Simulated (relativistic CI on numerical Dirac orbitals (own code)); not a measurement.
# Ds LXV: q coefficients and field-shift factors

Computed by Dirac-Coulomb-Breit CI, separate exchange-only KLI orbitals for each configuration, derivatives by finite differences, unscaled Slater integrals, QED left out (own radial code, finite nucleus).

Configurations in the expansion (outside the closed core [Ar] 3d10): 4s2 4p6 4d10, 4s2 4p6 4d9 4f, 4s2 4p5 4d10 4f, 4s 4p6 4d10 4f, 4s2 4p6 4d9 5s, 4s2 4p6 4d9 5p. Double excitations out of closed p, d and f shells are left out; levels of such configurations are missing from the list, as are those of other unlisted configurations, and high levels can miss mixing partners.

With x = (α/α₀)² − 1 an excitation energy changes as ω = ω₀ + qx; K = 2q/ω₀ is the relative enhancement. Terms are leading LS components, so labels can repeat. The field-shift factor is F = δν/δ⟨r²⟩ for the transition from the lowest level.

Lowest level 4s2 4p6 4d10 1S_0.

| Level | ω₀ (cm⁻¹) | q (cm⁻¹) | K | F (GHz/fm²) |
| --- | --- | --- | --- | --- |
| 4s2 4p6 4d9 4f 3P°_0 | 2956925 | 26570 | 0.018 | 448 |
| 4s2 4p6 4d9 4f 3P°_1 | 3011957 | 35510 | 0.0236 | 454 |
| 4s2 4p6 4d9 4f 3H°_5 | 3054905 | 18500 | 0.0121 | 453 |
| 4s2 4p6 4d9 4f 3D°_2 | 3071340 | 26110 | 0.017 | 454 |
| 4s2 4p6 4d9 4f 3F°_3 | 3109981 | 24290 | 0.0156 | 454 |
| 4s2 4p6 4d9 4f 3G°_4 | 3117313 | 21740 | 0.014 | 457 |
| 4s2 4p6 4d9 4f 3H°_6 | 3370742 | 338800 | 0.201 | 554 |
| 4s2 4p6 4d9 4f 1D°_2 | 3387976 | 345000 | 0.204 | 555 |
| 4s2 4p6 4d9 4f 3F°_4 | 3445599 | 343100 | 0.199 | 556 |
| 4s2 4p6 4d9 4f 3G°_5 | 3470016 | 341700 | 0.197 | 560 |
| 4s2 4p6 4d9 4f 3D°_3 | 3479719 | 343400 | 0.197 | 561 |
| 4s2 4p6 4d9 4f 3D°_1 | 3630164 | 460400 | 0.254 | 591 |
| 4s2 4p6 4d9 4f 3H°_4 | 4138465 | 1.164e+06 | 0.563 | 744 |

At this charge energies of transitions that change n are usually good to better than 1 %, and those within a shell (Δn = 0) to a few per cent.
